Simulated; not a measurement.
Start from `BCCO` and change one element to get `OC[CH2][GaH2]`.

PBE0-D4/def2-TZVP geometries, multiplicity 1. Each molecule was computed in one conformer, which needn't be the lowest.

Scalar relativity is left out up to krypton.

```
                                                                                  property  `BCCO`
                                                        LUMO energy (PBE0/def2-TZVPP) / eV   -1.44
ideal-gas entropy at 298 K and 1 bar (rigid rotor, harmonic PBE0-D4/def2-TZVP) / J/(mol·K)     309
                                                      HOMO–LUMO gap (PBE0/def2-TZVPP) / eV    6.39
                                                     HOMO energy (ωB97M-V/def2-TZVPP) / eV  -10.27
                                          size of the dipole moment (B3LYP/def2-TZVPP) / D    1.45
                                                       LUMO energy (B3LYP/def2-TZVPP) / eV   -1.69
```

Question: Give the same properties after the change, and the shifts. (Best estimate.)

Answer: The calculation gave: 
| property | `OC[CH2][GaH2]` | shift |
| --- | --- | --- |
| LUMO energy (PBE0/def2-TZVPP) / eV | -0.34 | 1.10 |
| ideal-gas entropy at 298 K and 1 bar (rigid rotor, harmonic PBE0-D4/def2-TZVP) / J/(mol·K) | 322 | 13 |
| HOMO–LUMO gap (PBE0/def2-TZVPP) / eV | 6.93 | 0.54 |
| HOMO energy (ωB97M-V/def2-TZVPP) / eV | -9.47 | 0.80 |
| size of the dipole moment (B3LYP/def2-TZVPP) / D | 2.93 | 1.48 |
| LUMO energy (B3LYP/def2-TZVPP) / eV | -0.63 | 1.06 |

With PBE0 the HOMO rises by 0.56 eV and the LUMO rises by 1.10 eV, so the gap widens by about 0.54 eV. PBE moves the HOMO by 0.10 eV and ωB97M-V by 0.80 eV. Dipoles are sizes alone; their direction can turn.

B3LYP here is the variant with VWN-RPA as its local correlation; programs differ in this.

Positive LUMOs are unbound, so they and the gaps depend on the basis.

Wall times of runs on species here (11 atoms): PBE0-D4/def2-TZVPP single point (2 runs), 1.6 to 1.9 s each; B97M-V/def2-TZVPP single point (2 runs), 4 to 4.5 s each; wB97M-V/def2-TZVPP single point (2 runs), 6 to 7 s each; PBE0-D4/def2-TZVP relaxation (2 runs), 23 to 27 s each; PBE0-D4/def2-TZVP vibrational analysis (2 runs), 74 s to 1.8 min each. They ran on 2 to 4 threads of Intel Xeon 6975P-C or Intel Xeon Platinum 8488C. The hosts were shared with other jobs. The program was a development build.
